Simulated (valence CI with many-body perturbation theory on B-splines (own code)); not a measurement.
# Hs XXVII: electric-dipole lines

Computed by configuration interaction combined with many-body perturbation theory (CI+MBPT): four valence electrons over a frozen Dirac-Fock core [Xe] 4f14 5d10, radial functions for each j: 7 s, 7 p, 7 d, 7 f, 4 g, 2 h, with the one-electron correlation potential Σ1, the two-electron term Σ2, the three-electron term Σ3, Breit, model QED; selected CI, second order for the rest, scaled by the run's own slope (own B-spline code, finite nucleus).

No measured spectrum was set against this ion. As an estimate, large intervals hold to a few tenths of a per cent, small ones and those within an open d or f shell to about a per cent. The start configuration was taken from a lighter ion of the sequence.

Lines 201 to 250 of 553 in falling wavelength, among levels below 277980 cm⁻¹, chosen from the strongest by gf and those to the six lowest levels. Wavelengths and rates use the calculated energies. Electric multipoles are in the length gauge, E1 and E2 with the static RPA response of the core. Weak lines are less certain than strong ones. Lines between different terms over intervals too small for the method are left out, as are lines whose strength nearly cancels. Where a level lies close to another of its J and parity, the split of strength between their lines is uncertain. The highest levels of a list are the least certain.

Levels are named by their leading jj configuration (3d3/2^4 stands for four electrons in 3d with j = 3/2), which in mixed levels can hold well under half, so a name can repeat and another be missing. Letters in brackets count levels of one name in rising energy.

```tsv
λ vac (Å)	Upper	Lower	A (s⁻¹)	S (a.u.)
1428	(5f5/2^4) J=0	(5f5/2^3 6s) J=1	2.33e+04	3.35e-05
1428	(5f5/2 5f7/2 6s^2) J=4	(5f5/2^3 6s) J=4	4.50e+03	5.82e-05
1427	(5f5/2 5f7/2^3) J=6 [a]	(5f5/2 5f7/2^2 6s) J=5 [b]	9.23e+03	1.72e-04
1425	(5f5/2 5f7/2^3) J=2 [c]	(5f5/2 5f7/2^2 6s) J=3 [c]	3.11e+04	2.22e-04
1424	(5f5/2 5f7/2^3) J=3 [d]	(5f5/2 5f7/2^2 6s) J=4 [g]	2.84e+04	2.83e-04
1424	(5f5/2^2 5f7/2^2) J=4 [d]	(5f5/2^2 5f7/2 6s) J=3 [d]	3.36e+04	4.30e-04
1423	(5f5/2 5f7/2^3) J=2 [a]	(5f5/2 5f7/2^2 6s) J=2 [a]	4.15e+04	2.95e-04
1414	(5f5/2 5f7/2^3) J=6 [c]	(5f5/2 5f7/2^2 6s) J=5 [d]	3.69e+04	6.69e-04
1401	(5f5/2^2 5f7/2^2) J=2 [a]	(5f5/2^2 5f7/2 6s) J=3 [a]	2.91e+04	1.97e-04
1400	(5f7/2^3 6s) J=3 [a]	(5f7/2^2 6s^2) J=4	3.25e+04	3.08e-04
1392	(5f5/2 5f7/2^3) J=6 [b]	(5f5/2 5f7/2^2 6s) J=7 [c]	5.02e+04	8.69e-04
1392	(5f5/2^2 5f7/2 6s) J=3 [d]	(5f5/2^2 6s^2) J=2	5.77e+03	5.38e-05
1390	(5f7/2^4) J=5	(5f7/2^3 6s) J=6	2.16e+04	3.15e-04
1388	(5f7/2^4) J=4	(5f7/2^3 6s) J=3 [a]	1.76e+04	2.08e-04
1387	(5f5/2 5f7/2 6s^2) J=1	(5f5/2^3 6s) J=1	6.39e+03	2.52e-05
1383	(5f5/2^2 5f7/2^2) J=7 [c]	(5f5/2 5f7/2^2 6s) J=6 [a]	6.10e+04	1.19e-03
1383	(5f5/2^2 5f7/2^2) J=5 [e]	(5f5/2 5f7/2^2 6s) J=4 [a]	1.68e+04	2.42e-04
1381	(5f5/2 5f7/2^3) J=4 [b]	(5f5/2 5f7/2^2 6s) J=5 [c]	1.72e+04	2.01e-04
1379	(5f5/2^2 5f7/2^2) J=5 [a]	(5f5/2^2 5f7/2 6s) J=5 [b]	1.19e+04	1.69e-04
1376	(5f7/2^3 6s) J=5 [b]	(5f7/2^2 6s^2) J=6	2.06e+04	2.92e-04
1364	(5f5/2 5f7/2^3) J=3 [e]	(5f5/2 5f7/2^2 6s) J=2 [e]	4.59e+04	4.02e-04
1353	(5f5/2^3 5f7/2) J=4 [a]	(5f5/2^3 6s) J=5	4.69e+03	5.16e-05
1349	(5f5/2 5f7/2^3) J=5 [d]	(5f5/2 5f7/2^2 6s) J=4 [f]	1.98e+04	2.63e-04
1341	(5f5/2^2 5f7/2^2) J=4 [f]	(5f5/2 5f7/2^2 6s) J=4 [a]	3.28e+04	3.51e-04
1335	(5f5/2 5f7/2^3) J=2 [b]	(5f5/2 5f7/2^2 6s) J=2 [b]	3.52e+04	2.07e-04
1335	(5f5/2^3 5f7/2) J=5 [c]	(5f5/2^2 5f7/2 6s) J=4 [a]	1.50e+04	1.94e-04
1334	(5f5/2 5f7/2 6s^2) J=6	(5f5/2^3 6s) J=5	1.90e+03	2.90e-05
1331	(5f5/2^2 5f7/2^2) J=3 [e]	(5f5/2^2 5f7/2 6s) J=2 [d]	4.45e+04	3.62e-04
1325	(5f5/2^2 5f7/2 6s) J=3 [c]	(5f5/2^2 6s^2) J=4	4.97e+03	3.99e-05
1325	(5f5/2^3 5f7/2) J=2 [b]	(5f5/2^3 6s) J=1	4.52e+03	2.60e-05
1324	(5f5/2^2 5f7/2 6s) J=3 [e]	(5f5/2 5f7/2 6s^2) J=4	2.49e+04	1.99e-04
1323	(5f5/2 5f7/2^3) J=3 [d]	(5f5/2 5f7/2^2 6s) J=4 [f]	2.11e+04	1.68e-04
1321	(5f5/2^2 5f7/2^2) J=2 [d]	(5f5/2^2 5f7/2 6s) J=2 [b]	3.40e+04	1.94e-04
1321	(5f5/2 5f7/2^2 6s) J=5 [c]	(5f5/2 5f7/2 6s^2) J=5	3.07e+04	3.84e-04
1319	(5f5/2 5f7/2^3) J=5 [b]	(5f5/2 5f7/2^2 6s) J=4 [d]	2.17e+04	2.71e-04
1318	(5f5/2 5f7/2^3) J=8 [b]	(5f5/2 5f7/2^2 6s) J=8 [b]	2.47e+04	4.74e-04
1314	(5f5/2^2 5f7/2^2) J=4 [c]	(5f5/2^2 5f7/2 6s) J=3 [c]	1.54e+04	1.55e-04
1312	(5f5/2 5f7/2^2 6s) J=6 [c]	(5f5/2 5f7/2 6s^2) J=5	5.44e+04	7.88e-04
1307	(5f5/2^2 5f7/2 6s) J=1 [c]	(5f5/2^2 6s^2) J=2	1.56e+05	5.17e-04
1300	(5f5/2 5f7/2^3) J=8 [a]	(5f5/2 5f7/2^2 6s) J=7 [a]	1.68e+04	3.09e-04
1300	(5f5/2 5f7/2^2 6s) J=2 [c]	(5f5/2 5f7/2 6s^2) J=3	3.73e+04	2.02e-04
1297	(5f7/2^4) J=4	(5f7/2^3 6s) J=4 [a]	9.03e+04	8.75e-04
1295	(5f5/2^2 5f7/2 6s) J=2 [d]	(5f5/2^2 6s^2) J=2	1.29e+04	6.92e-05
1284	(5f5/2 5f7/2^3) J=7 [b]	(5f5/2 5f7/2^2 6s) J=7 [b]	1.25e+04	1.96e-04
1280	(5f5/2^2 5f7/2^2) J=6 [b]	(5f5/2^2 5f7/2 6s) J=6 [b]	2.11e+04	2.83e-04
1277	(5f5/2^2 5f7/2^2) J=7 [c]	(5f5/2 5f7/2^2 6s) J=7 [a]	1.47e+04	2.28e-04
1264	(5f5/2 5f7/2^3) J=6 [d]	(5f7/2^3 6s) J=5 [b]	1.44e+05	1.86e-03
1264	(5f5/2^2 5f7/2^2) J=6 [d]	(5f5/2^2 5f7/2 6s) J=7 [b]	1.72e+04	2.23e-04
1263	(5f5/2 5f7/2^2 6s) J=5 [e]	(5f5/2 5f7/2 6s^2) J=6	1.40e+04	1.53e-04
1255	(5f5/2^2 5f7/2^2) J=6 [e]	(5f5/2 5f7/2^2 6s) J=6 [a]	2.27e+04	2.88e-04
```

The run behind this needed 4.9 min on one thread of Intel Xeon at 2.3 GHz. The host was shared with other jobs.
